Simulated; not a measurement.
Nudged elastic band run: BrGaH₅NO

Input:

```yaml
crystal:
  periodic: [false, false, false]
  atoms:
    - { symbol: Ga, position_ang: [-0.043157, -0.019005, -0.116488] }
    - { symbol: O, position_ang: [-0.090407, -0.057967, 1.721605] }
    - { symbol: H, position_ang: [-0.933605, -0.322461, 2.115175] }
    - { symbol: H, position_ang: [1.347724, 0.073234, -0.777981] }
    - { symbol: "N", position_ang: [-1.65082, -0.257208, -0.916556] }
    - { symbol: H, position_ang: [-2.541603, -0.218375, -0.431706] }
    - { symbol: H, position_ang: [-1.773726, -0.185547, -1.921228] }
    - { symbol: Br, position_ang: [0.258484, 2.997167, 1.649979] }
    - { symbol: H, position_ang: [0.12631, 1.542162, 1.957999] }
basis:
  gaussian: { orbitals: def2-SVP }
hamiltonian:
  xc: b3lyp
  dispersion: d4
neb:
  order_check: false
  images: 5
  f_tol: 0.05
  max_iterations: 60
  final_atoms:
    - { symbol: Ga, position_ang: [0.18046627, 0.58869551, -0.14135848] }
    - { symbol: O, position_ang: [-0.1940735, -0.07589016, 1.86032732] }
    - { symbol: H, position_ang: [-1.10446809, -0.2757261, 1.5182494] }
    - { symbol: H, position_ang: [1.47917903, -0.12140424, -0.61547384] }
    - { symbol: "N", position_ang: [-1.58182633, -0.02949513, -0.40430501] }
    - { symbol: H, position_ang: [-1.71920088, -0.80903862, -1.0468829] }
    - { symbol: H, position_ang: [-2.26167086, 0.69237223, -0.64227342] }
    - { symbol: Br, position_ang: [0.18342589, 2.9014618, 0.29010551] }
    - { symbol: H, position_ang: [-0.28263154, 0.6810247, 2.46241041] }
  initial_path:
    images:
      - { positions_ang: [[-0.043157, -0.019005, -0.116488], [-0.090407, -0.057967, 1.721605], [-0.933605, -0.322461, 2.115175], [1.347724, 0.073234, -0.777981], [-1.65082, -0.257208, -0.916556], [-2.541603, -0.218375, -0.431706], [-1.773726, -0.185547, -1.921228], [0.258484, 2.997167, 1.649979], [0.12631, 1.542162, 1.957999]] }
      - { positions_ang: [[-0.02643957, -0.01140841, -0.07520341], [-0.05892555, -0.0253508, 1.86342309], [-0.92277482, -0.29861438, 2.23940404], [1.35431281, 0.05322871, -0.77732901], [-1.65482579, -0.18492766, -0.93081601], [-2.46712933, -0.43425986, -0.57037029], [-1.82399466, 0.12998455, -1.81478793], [0.20057134, 2.86409789, 1.37383005], [0.09840558, 1.45924995, 1.97264847]] }
      - { positions_ang: [[-0.00972213, -0.00381181, -0.03391882], [-0.02744411, 0.0072654, 2.00524118], [-0.91194465, -0.27476776, 2.36363308], [1.36090163, 0.03322341, -0.77667702], [-1.65883159, -0.11264732, -0.94507602], [-2.39265566, -0.65014471, -0.70903458], [-1.87426332, 0.4455161, -1.70834786], [0.14265867, 2.73102878, 1.0976811], [0.07050116, 1.37633791, 1.98729794]] }
      - { positions_ang: [[0.0069953, 0.00378478, 0.00736577], [0.00403734, 0.0398816, 2.14705927], [-0.90111447, -0.25092114, 2.48786212], [1.36749044, 0.01321812, -0.77602504], [-1.66283738, -0.04036698, -0.95933603], [-2.31818199, -0.86602957, -0.84769887], [-1.92453198, 0.76104764, -1.60190779], [0.08474601, 2.59795968, 0.82153215], [0.04259673, 1.29342586, 2.00194741]] }
      - { positions_ang: [[0.06481896, 0.19875502, -0.04220898], [-0.06199961, 0.00129102, 2.05148195], [-0.96889901, -0.25918946, 2.16465788], [1.40471997, -0.031656, -0.72250797], [-1.6358337, -0.03674303, -0.77432569], [-2.11852162, -0.84703259, -0.91409355], [-2.0369116, 0.73815584, -1.28202967], [0.1176393, 2.69912705, 0.64438994], [-0.06581269, 1.08929214, 2.15543508]] }
      - { positions_ang: [[0.12264261, 0.39372526, -0.09178373], [-0.12803655, -0.03729957, 1.95590463], [-1.03668355, -0.26745778, 1.84145364], [1.4419495, -0.07653012, -0.6689909], [-1.60883001, -0.03311908, -0.58931535], [-1.91886125, -0.8280356, -0.98048822], [-2.14929123, 0.71526404, -0.96215154], [0.1505326, 2.80029443, 0.46724773], [-0.17422212, 0.88515842, 2.30892275]] }
      - { positions_ang: [[0.18046627, 0.58869551, -0.14135848], [-0.1940735, -0.07589016, 1.86032732], [-1.10446809, -0.2757261, 1.5182494], [1.47917903, -0.12140424, -0.61547384], [-1.58182633, -0.02949513, -0.40430501], [-1.71920088, -0.80903862, -1.0468829], [-2.26167086, 0.69237223, -0.64227342], [0.18342589, 2.9014618, 0.29010551], [-0.28263154, 0.6810247, 2.46241041]] }
```

Command:

```bash
$ dft run input.yaml --threads 4 --pin off --max-ram 5120MiB --backend cpu --events-out ev --progress --plain --runs-dir out
```

Output, in part (warnings, iteration lines, the closing report on the highest movable image, with atoms numbered from 0):

```
NEB end point (image 0): max|allowed force component| = 1.595e-2 eV/Å (the criterion of neb.relax_end_points is 1.000e-2)
NEB end point (image 6): max|allowed force component| = 1.780e-2 eV/Å (the criterion of neb.relax_end_points is 1.000e-2)
NEB iter   1: max|band force component| = 5.570e0 eV/Å  barrier→ = 0.7179 eV  barrier← = 1.8731 eV  Δτ_max = 0.2000 Å  (199 SCF iters)
NEB iter   2: max|band force component| = 1.904e0 eV/Å  barrier→ = 0.1001 eV  barrier← = 1.2553 eV  Δτ_max = 0.2000 Å  (150 SCF iters)
NEB iter   3: max|band force component| = 1.480e0 eV/Å  barrier→ = 0.0034 eV  barrier← = 1.1586 eV  Δτ_max = 0.1994 Å  (148 SCF iters)
NEB iter   4: max|band force component| = 1.213e0 eV/Å  barrier→ = 0.0000 eV  barrier← = 1.1552 eV  Δτ_max = 0.1982 Å  (143 SCF iters)
NEB iter   5: max|band force component| = 1.282e0 eV/Å  barrier→ = 0.0000 eV  barrier← = 1.1552 eV  Δτ_max = 0.1003 Å  (143 SCF iters)
NEB iter   6: max|band force component| = 2.114e0 eV/Å  barrier→ = 0.0000 eV  barrier← = 1.1552 eV  Δτ_max = 0.0499 Å  (140 SCF iters)
NEB iter   7: max|band force component| = 5.803e-1 eV/Å  barrier→ = 0.0000 eV  barrier← = 1.1552 eV  Δτ_max = 0.1000 Å  (130 SCF iters)
NEB iter   8: max|band force component| = 7.000e-1 eV/Å  barrier→ = -0.3239 eV  barrier← = 0.8313 eV  CI = image 1  Δτ_max = 0.1003 Å  (131 SCF iters)
NEB iter   9: max|band force component| = 1.021e0 eV/Å  barrier→ = -0.2122 eV  barrier← = 0.9430 eV  CI = image 1  Δτ_max = 0.1008 Å  (139 SCF iters)
NEB iter  10: max|band force component| = 8.100e-1 eV/Å  barrier→ = -0.0835 eV  barrier← = 1.0717 eV  CI = image 1  Δτ_max = 0.1004 Å  (134 SCF iters)
NEB iter  11: max|band force component| = 4.545e-1 eV/Å  barrier→ = -0.0062 eV  barrier← = 1.1490 eV  CI = image 1  Δτ_max = 0.1447 Å  (139 SCF iters)
NEB iter  12: max|band force component| = 1.635e-1 eV/Å  barrier→ = 0.0026 eV  barrier← = 1.1579 eV  CI = image 1  Δτ_max = 0.1266 Å  (140 SCF iters)
NEB iter  13: max|band force component| = 1.441e-1 eV/Å  barrier→ = 0.0025 eV  barrier← = 1.1577 eV  CI = image 1  Δτ_max = 0.0812 Å  (136 SCF iters)
NEB iter  14: max|band force component| = 1.753e-1 eV/Å  barrier→ = 0.0018 eV  barrier← = 1.1570 eV  CI = image 1  Δτ_max = 0.0272 Å  (132 SCF iters)
NEB iter  15: max|band force component| = 8.268e-2 eV/Å  barrier→ = 0.0013 eV  barrier← = 1.1565 eV  CI = image 1  Δτ_max = 0.0284 Å  (128 SCF iters)
NEB iter  16: max|band force component| = 4.984e-2 eV/Å  barrier→ = 0.0010 eV  barrier← = 1.1562 eV  CI = image 1  Δτ_max = 0.0000 Å  (270 SCF iters)
Total energy: -126028.82851686 eV, -4631.4740225866 hartree
Atom 0 at    -0.020133     0.028357    -0.095994 Å, force    -0.004957     0.000656    -0.032497 eV/Å
Atom 1 at    -0.077829    -0.065414     1.753545 Å, force     0.041221     0.012746    -0.001494 eV/Å
Atom 2 at    -0.910424    -0.371537     2.137753 Å, force    -0.042276    -0.018076     0.020377 eV/Å
Atom 3 at     1.379761     0.079025    -0.743215 Å, force    -0.007494    -0.000729     0.005702 eV/Å
Atom 4 at    -1.630680    -0.230090    -0.888120 Å, force     0.025983     0.001024     0.015670 eV/Å
Atom 5 at    -2.513778    -0.136941    -0.396843 Å, force    -0.006169     0.000860    -0.002086 eV/Å
Atom 6 at    -1.757320    -0.126165    -1.889603 Å, force    -0.006120     0.000365    -0.004544 eV/Å
Atom 7 at     0.166254     2.910831     1.476921 Å, force     0.003430     0.023612    -0.006875 eV/Å
Atom 8 at     0.063350     1.463933     1.926357 Å, force    -0.003618    -0.020457     0.005747 eV/Å
Dipole moment:    -0.504581    -0.515876    -0.260698 e Å
```

The run converged. The top lies less than 8 meV above the higher end, about what the thresholds resolve: that end is a shoulder or a very shallow well. A vibrational analysis at the climbing image gives one clearly imaginary mode, 46i cm⁻¹: a first-order saddle point. The orbitals stay closed-shell, which can raise the energy where a bond breaks towards radicals; this wasn't checked here.

Final band (atoms are numbered from 1 in the order of the input):

```json
{"image": "0", "path coordinate (Å)": "0.00", "energy (kJ/mol)": "0.0", "Br8–H9 (Å)": "1.49", "Ga1–Br8 (Å)": "3.51", "O2–H9 (Å)": "1.63"}
{"image": "1", "path coordinate (Å)": "0.29", "energy (kJ/mol)": "0.1", "Br8–H9 (Å)": "1.52", "Ga1–Br8 (Å)": "3.29", "O2–H9 (Å)": "1.55"}
{"image": "2", "path coordinate (Å)": "1.23", "energy (kJ/mol)": "-79.9", "Br8–H9 (Å)": "2.16", "Ga1–Br8 (Å)": "2.53", "O2–H9 (Å)": "1.00"}
{"image": "3", "path coordinate (Å)": "2.17", "energy (kJ/mol)": "-88.1", "Br8–H9 (Å)": "2.95", "Ga1–Br8 (Å)": "2.38", "O2–H9 (Å)": "0.97"}
{"image": "4", "path coordinate (Å)": "3.11", "energy (kJ/mol)": "-77.4", "Br8–H9 (Å)": "2.67", "Ga1–Br8 (Å)": "2.38", "O2–H9 (Å)": "0.98"}
{"image": "5", "path coordinate (Å)": "4.05", "energy (kJ/mol)": "-97.7", "Br8–H9 (Å)": "2.82", "Ga1–Br8 (Å)": "2.37", "O2–H9 (Å)": "0.97"}
{"image": "6", "path coordinate (Å)": "5.00", "energy (kJ/mol)": "-111.5", "Br8–H9 (Å)": "3.14", "Ga1–Br8 (Å)": "2.35", "O2–H9 (Å)": "0.97"}
```

Time of the run: 3 min on 4 threads of Arm Neoverse V2, with other jobs on the host, peak memory 0.32 GiB.
